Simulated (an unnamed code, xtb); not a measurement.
One start, two levels: W(O)2(OH), reference geometry (rough xTB geometry).

```xyz
5

W      0.4155     0.3430    -0.1081
O      0.5853     1.0959    -1.6170
O      1.6098     0.7462     1.0259
O     -0.9368    -0.7888     0.2611
H     -1.6738    -1.3963     0.4381
```
Charge 0, spin multiplicity 2.

With GFN2-xTB (xtb 6.7.1) the first stationary point (minimum) lies 0.01 kcal/mol below the start; the intended bonds are there, in a shape that is trigonal planar; point group C2v.

Task: What does PBE0/def2-TZVP with def2 ECPs, unrestricted as run in the unnamed code give from the same start?

Result: The same connectivity: the first stationary point (minimum) lies 4.34 kcal/mol below the start; the intended bonds are there, in a shape that is pyramidal, angles summing to 350°; point group C1.
Bonds (Å): W1–O2 1.705, W1–O3 1.706, W1–O4 1.881, O4–H5 0.959; angles (°): O2–W1–O3 111.7, O2–W1–O4 120.8, O3–W1–O4 117.3, W1–O4–H5 132.8. Spin–orbit coupling is left out, which matters for heavy atoms. The multiplicity was held at 2; other spin states were not compared, and one may lie lower.
GFN2-xTB: This xTB method has no spin polarisation; the multiplicity only sets the occupations.
PBE0: <S²> = 0.76. Bonds are judged by distance (1.2 times the sum of covalent radii, 1.32 for bridging hydrogen, 1.5 where pieces are held stiffly; atoms across a flat four-ring of two O, N, S or halogen bridges, and doubly bridged s-block atoms, are not joined).
